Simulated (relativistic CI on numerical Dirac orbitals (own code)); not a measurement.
Sensitivity of the levels of Db69+ to α and to the nuclear radius

Method of calculation: Dirac-Coulomb-Breit CI, orbitals from a KLI potential per configuration, derivatives by finite differences, unscaled Slater integrals, QED left out (own radial code, finite nucleus).

Configuration list (outside the closed core [Ar] 3d10): 4s2.4p6, 4s2.4p5.4d, 4s2.4p5.4f, 4s.4p6.4d, 4s.4p6.4f, 4p6.4d2, 4p5.4d3, 4p5.4d2.4f. Double excitations out of closed p, d and f shells are left out; levels of such configurations are missing from the list, as are those of other unlisted configurations, and high levels can miss mixing partners.

With x = (α/α₀)² − 1 an excitation energy changes as ω = ω₀ + qx; K = 2q/ω₀ is the relative enhancement. Terms are leading LS components, so labels can repeat. The field-shift factor is F = δν/δ⟨r²⟩ for the transition from the lowest level.

Lowest level 4s2.4p6 1S_0.

```tsv
Level	ω₀ (cm⁻¹)	q (cm⁻¹)	F (GHz/fm²)
4s2.4p5.4d 3P°_0	2137114	197400	202
4s2.4p5.4d 3P°_1	2219309	211700	208
4s2.4p5.4d 3F°_3	2236886	197900	196
4s2.4p5.4d 3D°_2	2257777	199800	204
4s2.4p5.4d 3F°_4	3152559	1.21e+06	362
4s2.4p5.4d 1D°_2	3186939	1.211e+06	376
4s2.4p5.4d 3D°_3	3256821	1.211e+06	381
4s2.4p5.4d 1P°_1	3493025	1.237e+06	352
4s2.4p5.4f 3D_1	5722797	1.254e+06	478
4s2.4p5.4f 3G_4	5795211	1.231e+06	653
4s2.4p5.4f 3D_2	5802503	1.256e+06	570
4s2.4p5.4f 3F_3	5841152	1.235e+06	649
4s2.4p5.4f 3G_5	6067527	1.515e+06	713
4s2.4p5.4f 1F_3	6110671	1.527e+06	664
4s2.4p5.4f 3F_4	6158587	1.521e+06	717
4s2.4p5.4f 1D_2	6164021	1.523e+06	675
4s2.4p5.4d 3F°_2	7326202	8.333e+06	-9480
4s2.4p5.4d 3D°_1	7578512	8.322e+06	-9410
4s2.4p5.4d 3P°_2	8302282	9.355e+06	-9280
4s2.4p5.4d 3F°_3	8335988	9.352e+06	-9310
4s.4p6.4d 3D_1	9137547	8.782e+06	-53900
4s.4p6.4d 3D_2	9184861	8.804e+06	-53900
4s.4p6.4d 3D_3	10081134	9.809e+06	-53200
```

At this charge energies of transitions that change n are usually good to better than 1 %, and those within a shell (Δn = 0) to a few per cent.

Task: Which transition from the lowest level has the largest |K|?

Result: 4s2.4p5.4d 3F°_2 at 7326202 cm⁻¹, K = 2.27.
